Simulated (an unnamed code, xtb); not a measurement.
## Isomers of C4H9FSi in order of energy

7 gas-phase structures of C4H9FSi, from a drawn sample of its isomers (lower ones may exist). Each was relaxed with GFN2-xTB; where two conformers were screened, the lower at r2SCAN-D4/def2-SVP is listed:

A. `C=CC[Si@H](C)F`, a singlet
B. `F[C@@H]1CC[SiH2]C1`, a singlet
C. `C[C@@H]1[SiH2]C[C@H]1F`, a singlet
D. `C[C@@H]1[SiH2]C[C@@H]1F`, a singlet
E. `C[C@@H]1C[SiH2][C@@H]1F`, a singlet
F. `FC1([SiH3])CCC1`, a singlet
G. `FCC1C[SiH2]C1`, a singlet

Question: Make a reasoned guess at their ranking by r2SCAN-D4/def2-SVP single-point energy.

Answer: Calculated order at r2SCAN-D4/def2-SVP: A (0.000), B (1.150), C (2.004), D (2.012), G (2.121), E (2.263), F (2.514) eV. Less than 1 kcal/mol parts C and D, so the order within that pair means little.

Energies above the lowest of each column, in eV; the last columns are at PBE-D3(BJ)/def2-SVP geometries and were run for some of them only (a dash: not run or not comparable):

```
structure  GFN2-xTB  HF/STO-3G  r2SCAN-D4/def2-SVP  PBE-D3(BJ)/def2-SVP  CCSD(T)/def2-SVP + ΔMP2/def2-TZVPP
        A     0.000      1.026               0.000                0.000                               0.000
        B     0.561      0.000               1.150                1.110                               1.549
        C     1.155      1.023               2.004                1.801                               2.288
        D     1.225      1.063               2.012                    –                                   –
        G     1.276      1.183               2.121                    –                                   –
        E     1.297      1.182               2.263                    –                                   –
        F     0.994      1.340               2.514                    –                                   –
```

CCSD(T)/def2-SVP + ΔMP2/def2-TZVPP puts A lowest of those it was run on; HF/STO-3G picks B. Flexible structures stand in one conformer each, not always the lowest. Frequencies (GFN2-xTB) were run for A, B, C alone. The ΔMP2 step shifts differences by up to 0.263 eV, which makes them less sure. ΔMP2 is the change of the MP2 energy from the smaller to the larger basis.

Over these structures GFN2-xTB departs from r2SCAN-D4/def2-SVP by 0.287 eV on average once a common shift is removed. The r2SCAN-D4/def2-SVP energy: about 1.4 s on a shared host (unnamed code, xtb 6.7.1).

Hardware used for the timed runs behind this: 4 threads of Arm Neoverse V2. The machines were shared, and the unnamed code was a development build.
